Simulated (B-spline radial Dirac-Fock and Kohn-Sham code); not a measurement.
**Dipole and non-dipole photoemission parameters of Rn⁶⁺ 5p1/2**

System: the Rn⁶⁺ ion, configuration [Xe] 4f14 5d10 6s2; threshold 235.7 eV (orbital energy of the model). These are calculated numbers from a radial B-spline solver; the model is Dirac-Hartree-Slater photoionisation with a Latter tail; cross sections with all multipoles, angular parameters from the dipole term and its interference with E2.

```csv
hν (eV),σ (kb),β,γ,δ
300,52.8,0.147,0.238,0.008
395,32.2,-0.045,-0.056,0.058
400,?,?,?,?
575,21.6,0.505,0.166,0.052
581,21.4,0.522,0.175,0.052
600,20.9,0.576,0.205,0.049
720,17.8,0.862,0.359,0.035
732,17.5,0.885,0.371,0.034
745,17.2,0.910,0.383,0.033
949,13.5,1.192,0.499,0.015
1486.9,8.26,1.515,0.459,-0.001
1880,6.14,1.609,0.351,-0.005
2580,3.96,1.684,0.179,-0.007
2600,3.92,1.686,0.175,-0.007
2980,3.20,1.704,0.108,-0.008
3150,2.94,1.709,0.083,-0.008
3620,2.37,1.718,0.033,-0.008
5414.7,1.20,1.713,0.004,-0.009
5830,1.05,1.708,0.021,-0.009
5920,1.02,1.707,0.025,-0.009
6000,0.993,1.706,0.030,-0.009
6770,0.794,1.695,0.079,-0.008
8047.8,0.570,1.675,0.185,-0.007
9010,0.455,1.659,0.277,-0.006
9251.7,0.432,1.655,0.301,-0.005
9450,0.413,1.651,0.320,-0.005
```

Question: Give the values at 400 eV.

Answer: σ = 31.7 kb, β = -0.035, γ = -0.058, δ = 0.059.
